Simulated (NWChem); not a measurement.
System: InPH$_{6}$; SMILES of its parts P.[InH3]

NWChem input:

```
start job
memory heap 200 mb stack 900 mb global 1100 mb
geometry units angstroms noautoz
  In     0.001318    -0.790698    -0.026833
  H      1.549587    -0.904367     0.758513
  H     -1.447612    -0.893637     0.930915
  H     -0.098787    -1.023766    -1.748260
  P      0.002280     2.031979    -0.163019
  H      1.034586     2.703395    -0.868990
  H      0.068471     2.793716     1.032848
  H     -1.097424     2.707647    -0.753713
end
basis spherical
  * library def2-tzvp
end
ecp
  In library def2-ecp
end
dft
  xc m06
  iterations 150
  mulliken
end
task dft energy
```

Parts of the log:

```
             Northwest Computational Chemistry Package (NWChem) 7.3.0
             --------------------------------------------------------

 C3  symmetry detected

                             Geometry "geometry" -> ""
                             -------------------------

 Output coordinates in angstroms (scale by  1.889725989 to convert to a.u.)

  No.       Tag          Charge          X              Y              Z
 ---- ---------------- ---------- -------------- -------------- --------------
    1 In                  49.0000     0.00000000     0.00000000     0.75040457
    2 H                    1.0000     1.20667496     1.24445439     0.90047054
    3 H                    1.0000    -1.68106660     0.42278398     0.90047054
    4 H                    1.0000     0.47439164    -1.66723837     0.90047054
    5 P                   15.0000     0.00000000     0.00000000    -2.07555598
    6 H                    1.0000     1.19652528    -0.29641465    -2.77929861
    7 H                    1.0000    -0.34156003     1.18442862    -2.77929861
    8 H                    1.0000    -0.85496526    -0.88801397    -2.77929861

 Effective nuclear repulsion energy (a.u.)     229.2423747176

      Symmetry information
      --------------------

 Group name             C3
 Group number              5
 Group order               3
 No. of unique centers     4

                                 NWChem DFT Module
                                 -----------------

 Summary of "ao basis" -> "ao basis" (spherical)
 ------------------------------------------------------------------------------
       Tag                 Description            Shells   Functions and Types
 ---------------- ------------------------------  ------  ---------------------
 In                        def2-tzvp                16       50   6s5p3d2f
 H                         def2-tzvp                 4        6   3s1p
 P                         def2-tzvp                13       37   5s5p2d1f

      Symmetry analysis of basis
      --------------------------

        a          47
        e+         38
        e-         38

  Rotation of axis

            General Information
            -------------------
          SCF calculation type: DFT
          Wavefunction type:  closed shell.
          No. of atoms     :     8
          No. of electrons :    42
           Alpha electrons :    21
            Beta electrons :    21
          Charge           :     0
          Spin multiplicity:     1
          Use of symmetry is: on ; symmetry adaption is: on
          Maximum number of iterations: 150
          AO basis - number of functions:   123
                     number of shells:    53
          Convergence on energy requested:  1.00D-06
          Convergence on density requested:  1.00D-05
          Convergence on gradient requested:  5.00D-04

              XC Information
              --------------
                          M06 Method XC Functional
                     Hartree-Fock (Exact) Exchange  0.270
                           M06 Exchange Functional  1.000
                         M06 Correlation Potential  1.000

             Grid Information
             ----------------
          Grid used for XC integration:  medium
          Radial quadrature: Mura-Knowles
          Angular quadrature: Lebedev.
          Tag              B.-S. Rad. Rad. Pts. Rad. Cut. Ang. Pts.
          ---              ---------- --------- --------- ---------
          In                  1.55      123          11.0       590
          H                   0.35       45          13.0       434
          P                   1.00       88          12.0       590
          Grid pruning is: on
          Number of quadrature shells:   301
          Spatial weights used:  Erf1

      Superposition of Atomic Density Guess
      -------------------------------------

 Sum of atomic energies:        -561.70938934

      Non-variational initial energy
      ------------------------------

 Total energy =    -533.233968
 1-e energy   =   -1034.433870
 2-e energy   =     388.042087
 HOMO         =      -0.329482
 LUMO         =       0.020806

      Symmetry analysis of molecular orbitals - initial
      -------------------------------------------------

  Numbering of irreducible representations:

     1 a           2 e+          3 e-

  Orbital symmetries:

     1 a           2 a           3 e+          4 e+          5 a
     6 a           7 e+          8 e+          9 a          10 a
    11 e+         12 e+         13 a          14 e+         15 e+
    16 a          17 e+         18 e+         19 a          20 e+
    21 e+         22 a          23 e+         24 e+         25 a
    26 e+         27 e+         28 a          29 a          30 e+
    31 e+

     ---------------------------------------------
      Total Density - Mulliken Population Analysis
     ---------------------------------------------

    Atom       Charge   Shell Charges
 -----------   ------   -------------------------------------------------------
    1 In  21    20.58   0.39 -0.82  1.55  0.87  0.80  0.44 -0.41  6.38  0.57  0.62  0.13  8.89  1.08  0.07  0.02  0.00
    2 H    1     1.22   0.22  0.59  0.41  0.01
    3 H    1     1.22   0.22  0.59  0.41  0.01
    4 H    1     1.22   0.22  0.59  0.41  0.01
    5 P   15    15.13   2.01  0.53  1.44  0.98  0.67  4.17  1.70  0.68  1.86  0.98  0.04  0.06  0.00
    6 H    1     0.88   0.21  0.47  0.18  0.01
    7 H    1     0.88   0.21  0.47  0.18  0.01
    8 H    1     0.88   0.21  0.47  0.18  0.01

   convergence    iter        energy       DeltaE   RMS-Dens  Diis-err
 ---------------- ----- ----------------- --------- --------- ---------
 d= 0,ls=0.0,diis     1   -535.0732087392 -6.48D+02  5.63D-03  4.20D-01
 d= 0,ls=0.0,diis     2   -535.1036869979 -3.05D-02  2.25D-03  2.66D-02
 d= 0,ls=0.0,diis     3   -535.0914627560  1.22D-02  2.16D-03  2.46D-02
 d= 0,ls=0.0,diis     4   -535.0983804778 -6.92D-03  9.59D-04  2.00D-03
 d= 0,ls=0.0,diis     5   -535.0992278050 -8.47D-04  4.09D-04  4.50D-04
  Resetting Diis
 d= 0,ls=0.0,diis     6   -535.0993458039 -1.18D-04  4.85D-05  3.77D-05
 d= 0,ls=0.0,diis     7   -535.0993495835 -3.78D-06  3.53D-05  4.35D-06
 d= 0,ls=0.0,diis     8   -535.0993500250 -4.41D-07  1.22D-05  3.33D-06
 d= 0,ls=0.0,diis     9   -535.0993503297 -3.05D-07  2.27D-06  5.23D-08

         Total DFT energy =     -535.099350329749
      One electron energy =    -1035.946989225534
           Coulomb energy =      429.854977514842
    Exchange-Corr. energy =      -42.165153669238
 Nuclear repulsion energy =      113.157815050180

 Numeric. integr. density =       41.999974280854

                  Occupations of the irreducible representations
                  ----------------------------------------------

                     irrep           alpha         beta
                     --------     --------     --------
                     a                 9.0          9.0
                     e+               12.0         12.0
                     e-                0.0          0.0

                       DFT Final Molecular Orbital Analysis
                       ------------------------------------

 Vector   19  Occ=2.000000D+00  E=-3.199735D-01  Symmetry=a
              MO Center=  5.4D-15,  1.3D-16, -1.1D+00, r^2= 3.9D+00
   Bfn.  Coefficient  Atom+Function         Bfn.  Coefficient  Atom+Function
  ----- ------------  ---------------      ----- ------------  ---------------
    85      0.368782  5 P  pz                73      0.272147  5 P  s
    72      0.266221  5 P  s                 88      0.239179  5 P  pz
     5     -0.227387  1 In s                  2     -0.222007  1 In s
    82      0.167568  5 P  pz                 1      0.163340  1 In s
    71     -0.160070  5 P  s                 76     -0.144669  5 P  pz

 Vector   20  Occ=2.000000D+00  E=-2.779189D-01  Symmetry=e+
              MO Center= -6.0D-01,  1.0D-01,  8.2D-01, r^2= 3.2D+00
   Bfn.  Coefficient  Atom+Function         Bfn.  Coefficient  Atom+Function
  ----- ------------  ---------------      ----- ------------  ---------------
    58      0.272912  3 H  s                 10      0.226068  1 In px
    59      0.221572  3 H  s                 13     -0.217694  1 In px
    16     -0.186791  1 In px                57      0.157971  3 H  s
    64     -0.145830  4 H  s                 26     -0.128403  1 In d  2
    52     -0.127081  2 H  s                 65     -0.118392  4 H  s

 Vector   21  Occ=2.000000D+00  E=-2.779189D-01  Symmetry=e+
              MO Center=  6.0D-01, -1.0D-01,  8.2D-01, r^2= 3.2D+00
   Bfn.  Coefficient  Atom+Function         Bfn.  Coefficient  Atom+Function
  ----- ------------  ---------------      ----- ------------  ---------------
    52     -0.241761  2 H  s                 64      0.230936  4 H  s
    11      0.226068  1 In py                14     -0.217694  1 In py
    53     -0.196279  2 H  s                 17     -0.186791  1 In py
    65      0.187496  4 H  s                 51     -0.139940  2 H  s
    63      0.133674  4 H  s                 22      0.128403  1 In d -2

 Vector   22  Occ=0.000000D+00  E=-2.955704D-02  Symmetry=a
              MO Center= -1.6D-14, -1.6D-14,  5.4D-01, r^2= 9.9D+00
   Bfn.  Coefficient  Atom+Function         Bfn.  Coefficient  Atom+Function
  ----- ------------  ---------------      ----- ------------  ---------------
    21      0.847974  1 In pz                73      0.850298  5 P  s
    15      0.255375  1 In pz                18      0.254737  1 In pz
    72      0.244891  5 P  s                 12     -0.212908  1 In pz
    88      0.202836  5 P  pz                71     -0.169015  5 P  s
   108     -0.150220  6 H  s                114     -0.150220  7 H  s

 Vector   23  Occ=0.000000D+00  E=-6.888984D-03  Symmetry=e+
              MO Center= -2.7D-03, -4.3D-03, -2.0D+00, r^2= 3.8D+00
   Bfn.  Coefficient  Atom+Function         Bfn.  Coefficient  Atom+Function
  ----- ------------  ---------------      ----- ------------  ---------------
   120      1.069902  8 H  s                 86      0.797644  5 P  px
    87      0.674406  5 P  py               108     -0.630104  6 H  s
   114     -0.439798  7 H  s                 83      0.214549  5 P  px
    53     -0.193101  2 H  s                119      0.188308  8 H  s
    84      0.181610  5 P  py                59      0.112072  3 H  s

 Vector   24  Occ=0.000000D+00  E=-6.888984D-03  Symmetry=e+
              MO Center=  2.7D-03,  4.3D-03, -2.0D+00, r^2= 3.8D+00
   Bfn.  Coefficient  Atom+Function         Bfn.  Coefficient  Atom+Function
  ----- ------------  ---------------      ----- ------------  ---------------
   114      0.981499  7 H  s                108     -0.871625  6 H  s
    87     -0.797644  5 P  py                86      0.674406  5 P  px
    84     -0.214549  5 P  py                83      0.181610  5 P  px
    65     -0.176192  4 H  s                113      0.172679  7 H  s
    59      0.158269  3 H  s                107     -0.153480  6 H  s

     ---------------------------------------------
      Total Density - Mulliken Population Analysis
     ---------------------------------------------

    Atom       Charge   Shell Charges
 -----------   ------   -------------------------------------------------------
    1 In  21    20.74   0.39 -0.83  1.59  0.84  0.88  0.32 -0.41  6.39  0.69  0.74  0.07  8.82  1.12  0.10  0.01  0.00
    2 H    1     1.15   0.22  0.54  0.37  0.01
    3 H    1     1.15   0.22  0.54  0.37  0.01
    4 H    1     1.15   0.22  0.54  0.37  0.01
    5 P   15    15.06   2.01  0.52  1.44  1.07  0.64  4.17  1.67  0.78  1.84  0.76  0.06  0.08  0.01
    6 H    1     0.92   0.25  0.53  0.13  0.01
    7 H    1     0.92   0.25  0.53  0.13  0.01
    8 H    1     0.92   0.25  0.53  0.13  0.01

     -------------------------------------------
      Total Density - Lowdin Population Analysis
     -------------------------------------------

    Atom       Charge   Shell Charges
 -----------   ------   -------------------------------------------------------
    1 In  21    21.13   0.00  0.03  0.86  1.04  0.59  0.40  0.05  5.58  0.96  0.98  0.32  8.30  1.61  0.34  0.05  0.00
    2 H    1     1.10   0.23  0.47  0.38  0.02
    3 H    1     1.10   0.23  0.47  0.38  0.02
    4 H    1     1.10   0.23  0.47  0.38  0.02
    5 P   15    14.63   1.99  0.84  1.11  0.75  0.47  3.90  1.88  0.88  1.57  0.99  0.05  0.19  0.02
    6 H    1     0.98   0.25  0.46  0.24  0.04
    7 H    1     0.98   0.25  0.46  0.24  0.04
    8 H    1     0.98   0.25  0.46  0.24  0.04

     Multipole analysis of the density
     ---------------------------------

     L   x y z        total         alpha         beta         nuclear
     -   - - -        -----         -----         ----         -------
     0   0 0 0     -0.000000    -21.000000    -21.000000     42.000000

     1   1 0 0     -0.000000     -0.000000     -0.000000     -0.000000
     1   0 1 0     -0.000000     -0.000000     -0.000000     -0.000000
     1   0 0 1     -1.376122     19.164765     19.164765    -39.705652

     2   2 0 0    -32.777058    -28.505862    -28.505862     24.234665
     2   1 1 0     -0.000000     -0.000000     -0.000000      0.000000
     2   1 0 1      0.000000      0.000000      0.000000      0.000000
     2   0 2 0    -32.777058    -28.505862    -28.505862     24.234665
     2   0 1 1     -0.000000     -0.000000     -0.000000      0.000000
     2   0 0 2    -25.109855   -194.768984   -194.768984    364.428114
```

Level: M06/def2-TZVP with def2 effective core potentials on In. Structure relaxed at the PBE0/def2-SVP level. def2 effective core potentials on In; no spin-orbit coupling.
